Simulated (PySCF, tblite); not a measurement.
Isomers of C3H12N2Si2. All values are computed: GFN2-xTB (tblite) harmonic vibrations without scaling, gas phase. Errors from tens to a few hundred cm⁻¹ against measured bands are possible. Modes of hydrogen on silicon can be 10 to 20 % off. One conformer each.

Electronic energies: PBE0/pcSseg-1 single points on the GFN2-xTB geometries (PySCF, gas phase).

```json
{"SMILES": "CN1[SiH2]CN[Si@H]1C", "electronic energy, lowest = 0 (kJ/mol)": "44.8"}
{"SMILES": "CCCN1[SiH2]N[SiH2]1", "electronic energy, lowest = 0 (kJ/mol)": "49.9"}
{"SMILES": "CCN1[SiH2]N[Si@@H]1C", "electronic energy, lowest = 0 (kJ/mol)": "0.0"}
{"SMILES": "C=CCN[SiH2][SiH2]N", "electronic energy, lowest = 0 (kJ/mol)": "227.6"}
{"SMILES": "CC(C)N1[SiH2]N[SiH2]1", "electronic energy, lowest = 0 (kJ/mol)": "41.3"}
```

Problem. How do GFN2-xTB zero-point energies change the relative energies?

Solution. 
```csv
SMILES,ZPE (kJ/mol),of it from modes above 1550 cm⁻¹,electronic (kJ/mol),"with ZPE, lowest = 0 (kJ/mol)",lowest mode (cm⁻¹),rings
CCN1[SiH2]N[Si@@H]1C,388.1,205.1,0.0,0.0,49,1
CC(C)N1[SiH2]N[SiH2]1,384.2,200.8,41.3,37.5,34,1
CN1[SiH2]CN[Si@H]1C,388.9,202.3,44.8,45.6,67,1
CCCN1[SiH2]N[SiH2]1,385.7,199.4,49.9,47.5,41,1
C=CCN[SiH2][SiH2]N,377.0,214.0,227.6,216.5,19,0
```

The zero-point energies span 11.9 kJ/mol, from `C=CCN[SiH2][SiH2]N` to `CN1[SiH2]CN[Si@H]1C`. The order is unchanged.

Problem. And how do the electronic energies of GFN2-xTB itself compare?

Solution. `CCN1[SiH2]N[Si@@H]1C` 36.6; `CC(C)N1[SiH2]N[SiH2]1` 0.0; `CN1[SiH2]CN[Si@H]1C` 67.2; `CCCN1[SiH2]N[SiH2]1` 12.0; `C=CCN[SiH2][SiH2]N` 238.1 kJ/mol, lowest = 0. Against the energies above, taken from the same isomer `CCN1[SiH2]N[Si@@H]1C`, the largest difference is 77.9 kJ/mol.

Problem. What do entropy and thermal enthalpy add at 298.15 K and 1 bar (rigid rotor, harmonic oscillator, one conformer each)?

Solution. 
```csv
SMILES,point group,symmetry number,S (J/(mol K)),H − H(0) (kJ/mol),ZPE + H − H(0) − TS (kJ/mol)
CCN1[SiH2]N[Si@@H]1C,C1,1,428.1,31.56,292.0
CC(C)N1[SiH2]N[SiH2]1,C1,1,416.0,30.32,290.5
CN1[SiH2]CN[Si@H]1C,C1,1,419.2,30.65,294.6
CCCN1[SiH2]N[SiH2]1,C1,1,415.0,29.88,291.8
```

Not tabulated: `C=CCN[SiH2][SiH2]N` (lowest mode only 18 cm⁻¹).

Wall time of the runs with 19 atoms in the input: PBE0/pcSseg-1 NMR shielding in PySCF (5 runs), 34 to 77 s each. They ran on one thread of various Arm Neoverse and Intel Xeon processors. The times give a sense of scale. The hosts were shared with other jobs.
